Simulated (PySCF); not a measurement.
**Removing the step error of a finite difference**

System: H3BeBrSi, singlet, geometry from GFN2-xTB (such geometries of metal compounds can be far from the true shape). Level: PBE0/cc-pVDZ, polarisability (PySCF). Sums are taken with unrounded values, so a last digit can differ.

Second differences of the energy in a field along z gave a polarisability along z of 62.228 bohr³ at step 0.005 and 64.476 bohr³ at step 0.05 (atomic units).

Problem. Extrapolate to zero step.

Solution. The leading error of a symmetric difference goes as h², so A(h) = A0 + c h². Then c = (64.476 - (62.228))/(0.05² - 0.005²) = 908 (atomic units) and A0 = 62.228 - c × 0.005² = 62.205 bohr³. The analytic value from the same program and level is 62.207 bohr³: the smaller step missed it by 0.021, the extrapolation by -0.001.
